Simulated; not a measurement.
Question: Neutral radium, 88 electrons, occupied as [Rn] 7s2. Calculated with a radial shooting solver on a logarithmic mesh with Libxc functionals: scalar-relativistic Kohn-Sham, exchange-only LDA, spin-polarised, spherical densities, finite nucleus; Fermi nuclear charge, rms radius 5.7211 fm. Some entries of the table are withheld. Estimate them.

| orbital | occ. | eigenvalue (eV) | <r> (bohr) |
|---|---|---|---|
| 1s | 2 | (1) | 0.01458 |
| 2s | 2 | -19121.91 | 0.06125 |
| 2p | 6 | -16127.66 | (2) |
| 3s | 2 | -4741.720 | (3) |
| 3p | 6 | -3900.141 | 0.1612 |
| 3d | 10 | -3115.936 | 0.1463 |
| 4s | 2 | (4) | 0.3442 |
| 4p | 6 | -885.4500 | 0.3690 |
| 4d | 10 | -590.2906 | 0.3845 |
| 4f | 14 | -271.0380 | 0.3878 |
| 5s | 2 | -240.6919 | 0.7315 |
| 5p | 6 | -158.0939 | 0.8257 |
| 5d | 10 | -67.8066 | (5) |
| 6s | 2 | -33.8870 | 1.675 |
| 6p | 6 | -15.5500 | (6) |
| 7s | 2 | -2.6398 | 4.837 |

Answer: 
(1) 1s eigenvalue (eV): -104038.6
(2) 2p <r> (bohr): 0.05641
(3) 3s <r> (bohr): 0.1580
(4) 4s eigenvalue (eV): -1161.007
(5) 5d <r> (bohr): 0.9971
(6) 6p <r> (bohr): 2.106

The run behind this took 5.4 s of wall time on one thread (processor not recorded).
